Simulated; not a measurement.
Valence configurations of Db+ (all share [Rn]). Calculated with a radial shooting solver on a logarithmic mesh with Libxc functionals: Dirac Kohn-Sham, PBE, spin-unpolarised, spherical densities, finite nucleus; open shells fill j = l - 1/2 first; Fermi nuclear charge, rms radius 5.96 fm (estimated from 0.836 A^(1/3) + 0.57 fm). Energies are relative to 5f14 6d2 7s2; eigenvalues in eV.

| valence | E (eV) | e(5f5/2) | e(5f7/2) | e(6d3/2) | e(7p1/2) | e(7s1/2) |
|---|---|---|---|---|---|---|
| 5f14 6d2 7s2 | 0.000 | -33.171 | -29.839 | -11.186 | - | -13.183 |
| 5f14 6d1.5 7s2 7p0.5 | 1.643 | -34.679 | -31.343 | -12.190 | -8.666 | -13.877 |
| 5f14 6d2 7s1.5 7p0.5 | 2.537 | -33.748 | -30.415 | -11.630 | -8.418 | -13.520 |
| 5f14 6d4 | 4.713 | -29.873 | -26.549 | -9.196 | - | - |
| 5f14 6d2 7s1 7p1 | 5.102 | -34.314 | -30.980 | -12.063 | -8.691 | -13.846 |
| 5f14 6d2.5 7s0.5 7p1 | 6.042 | -33.418 | -30.086 | -11.524 | -8.453 | -13.502 |
| 5f14 6d1 7s1 7p2 | 8.951 | -37.321 | -33.979 | -14.034 | -9.697 | -15.170 |
| 5f14 6d2 7p2 | 10.307 | -35.418 | -32.083 | -12.899 | -9.214 | - |
| 5f13 6d3 7s2 | 20.625 | -38.514 | -35.063 | -12.453 | - | -13.719 |
| 5f13 6d2 7s2 7p1 | 25.171 | -41.645 | -38.186 | -14.557 | -9.487 | -15.119 |

NIST lists [Rn] 5f14 6d2 7s2 as the ground configuration; this level of theory agrees among the configurations tried. The energies are those of spherical spin-averaged densities, not of single terms.

Time and hardware: 10 timed runs behind this needed 0.23 to 0.25 s of wall time each (median 0.24 s), on one thread (processor not recorded).
